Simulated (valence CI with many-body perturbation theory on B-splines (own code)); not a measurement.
Results of a calculation; reference values are marked as such.
# Hyperfine factors and g values of Lv XXXV

Level of theory: relativistic CI+MBPT: four valence electrons over a frozen Dirac-Fock core [Xe] 4f14 5d10, a basis of 8 s, 8 p, 9 d, 9 f, 6 g, 3 h, 2 i functions for each j, with the one-electron correlation potential Σ1, the two-electron term Σ2, the three-electron term Σ3, Breit, model QED; selected CI, second order for the rest (own B-spline code, finite nucleus).

The last digits are not significant, and no measured levels were compared; by estimate large intervals hold to a few tenths of a per cent, small ones and those within an open d or f shell to about a per cent. Core correlation moves these levels by up to 15000 cm⁻¹, and in measured spectra 5 to 20 % of such shifts remained as error; rates that hang on mixing are uncertain with them. The start configuration was taken from a lighter ion of the sequence.

A/g_I is the dipole constant over the nuclear g factor μ/I (μ in nuclear magnetons, uniformly magnetised nucleus), B/Q the quadrupole constant per barn. Both hold the static response of the core; the bare values leave it out. Large factors of s and p1/2 electrons are usually good to 5 to 10 %; those of open d and f shells near neutrality can be off by tens of per cent, and small factors of p3/2, d and f electrons come from cancelling terms and can be off by a factor of two or in sign, in half-filled shells by more. B is blank for J = 1/2, where it vanishes, and for nearly pure S terms. Energies count from the lowest level. Levels with J = 0 are left out.

Levels are named by their leading jj configuration (3d3/2^4 stands for four electrons in 3d with j = 3/2), which in mixed levels can hold well under half, so a name can repeat and another be missing. Letters in brackets count levels of one name in rising energy.

```
                    Level  E (cm⁻¹)      g  A/g_I (MHz)  A/g_I bare  B/Q (MHz/b)  B/Q bare
            (5f5/2^4) J=4       0.0  0.777         8470        7400        -7090     -5370
            (5f5/2^4) J=2     21673  0.854         7300        7510         6050      4680
  (5f5/2^3 5f7/2) J=5 [a]     74110  0.945         5470        5790        -4920     -3800
  (5f5/2^3 5f7/2) J=4 [a]     87158  0.954         5260        6150        -6870     -5000
  (5f5/2^3 5f7/2) J=1 [a]     91224  0.260        17900       13900         1440      1020
  (5f5/2^3 5f7/2) J=6 [a]     95531  0.970         5010        5780        -86.6      -264
  (5f5/2^3 5f7/2) J=3 [a]     98694  0.954         5350        6260        -6440     -4680
  (5f5/2^3 5f7/2) J=2 [a]     99564  0.779         8530        7840        -3160     -2160
      (5f5/2^3 5f7/2) J=7     99782  0.985         4700        5720         5200      3460
  (5f5/2^3 5f7/2) J=3 [b]    102100  1.070         3360        4700         7440      5500
      (5f5/2^3 5f7/2) J=8    102740  0.996         4520        5680        10700      7260
  (5f5/2^3 5f7/2) J=2 [b]    109030  1.310        -1060        2670        -2590     -2360
  (5f5/2^3 5f7/2) J=5 [b]    118050  1.053         3480        4970         1720       602
  (5f5/2^3 5f7/2) J=4 [b]    129990  1.116         2370        4330        10400      7250
  (5f5/2^3 5f7/2) J=1 [b]    138970  1.496        -4240        -580         2690      1880
         (5f5/2^3 6s) J=4    143560  0.684      -278000     -265000         1070       898
  (5f5/2^3 5f7/2) J=4 [c]    149430  1.092         2790        4630         2120      1260
  (5f5/2^3 5f7/2) J=6 [b]    153120  1.053         3510        5120        10600      7160
         (5f5/2^3 6s) J=5    157150  0.952       276000      264000          749       643
  (5f5/2^3 5f7/2) J=5 [c]    161430  1.118         2340        4680        16000     11500
  (5f5/2^3 5f7/2) J=3 [c]    161850  1.150         1710        3850         1500       813
  (5f5/2^3 5f7/2) J=2 [c]    161870  1.267         -274        2390         7220      5220
(5f5/2^2 5f7/2^2) J=6 [a]    162010  1.013         4290        5000        -2320     -1780
(5f5/2^2 5f7/2^2) J=7 [a]    173720  1.050         3590        4870         1190       570
         (5f5/2^3 6s) J=1    176100  0.434      -702000     -671000         -153      -137
(5f5/2^2 5f7/2^2) J=8 [a]    179640  1.064         3330        4870         5540      3470
(5f5/2^2 5f7/2^2) J=4 [a]    180210  1.003         4420        5590        -6780     -4760
     (5f5/2^3 6s) J=2 [a]    181700  1.156       681000      651000          975       699
(5f5/2^2 5f7/2^2) J=5 [a]    182180  1.076         3180        4390        -1920     -1720
(5f5/2^2 5f7/2^2) J=2 [a]    183510  0.974         5010        5710         1880      1160
(5f5/2^2 5f7/2^2) J=3 [a]    185330  0.959         5280        5800        -5140     -3750
    (5f5/2^2 5f7/2^2) J=1    189800  1.014         4060        5410         -870      -727
(5f5/2^2 5f7/2^2) J=2 [b]    191260  1.303         -870        1880          448       304
     (5f5/2^3 6s) J=2 [b]    194470  0.574      -447000     -427000        -1100      -849
    (5f5/2^2 5f7/2^2) J=9    194940  1.035         3870        5080        15300     10900
(5f5/2^2 5f7/2^2) J=4 [b]    195740  1.204          894        3000         2700      1540
(5f5/2^2 5f7/2^2) J=8 [b]    196900  1.013         4240        5260         7930      5900
(5f5/2^2 5f7/2^2) J=5 [b]    200120  1.039         3760        5300        -2330     -1710
```

Run time: the calculation behind this needed 5.3 min on one thread of Intel Xeon 6975P-C (Granite Rapids). The host was shared with other jobs, which can slow a run.
